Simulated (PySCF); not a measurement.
Predicted microwave data (PySCF, PBE0-D3(BJ)/def2-SVP geometry optimisation, gas phase) for one isomer of C5H13AlO:

| Item | Value |
| --- | --- |
| Rotational constants | A = 3332, B = 1217, C = 1122 MHz |
| Dipole components | \|μa\| = 3.77 D, \|μb\| = 2.94 D, \|μc\| = 0.73 D |
| Inertial defect | -116.48 u·Å² |
| κ | -0.91 |

**Question.** Which structure is it? (One computed conformer of each.)
A. `[CH2:1]=[C:2]([CH3:3])[AlH2-:4][O+:5]([CH3:6])[CH3:7]` with C1–C2–Al4–O5 -36°, C2–Al4–O5–C6 112°
B. AlEt2(OMe), `C[CH2][Al]([CH2]C)[O]C`

**Answer.** A. It is C=[C](C)[AlH2-][O+](C)C, a near-prolate asymmetric top, point group C1. The candidates at the same level (rigid rotor, commonest isotopes):

| SMILES | A (MHz) | B (MHz) | C (MHz) | μa (D) | μb (D) | μc (D) | Δ (u·Å²) | point group | rotor |
| --- | --- | --- | --- | --- | --- | --- | --- | --- | --- |
| C[CH2][Al]([CH2]C)[O]C | 2533 | 1314 | 889.2 | 0.80 | 0.33 | 0.00 | -15.95 | – | asymmetric top |
| C=[C](C)[AlH2-][O+](C)C | 3332 | 1217 | 1122 | 3.77 | 2.94 | 0.73 | -116.48 | C1 | near-prolate asymmetric top |

`C[CH2][Al]([CH2]C)[O]C` has A 24 % too low. No structure here is proved a minimum.

Of two timed runs behind this (PBE0-D3(BJ)/def2-SVP geometry optimisation; inputs of 20 atoms), the shorter needed 2.4 min of wall time and the longer 3.7 min, on one thread of Arm Neoverse V1. The hosts were shared, so the times are rough.
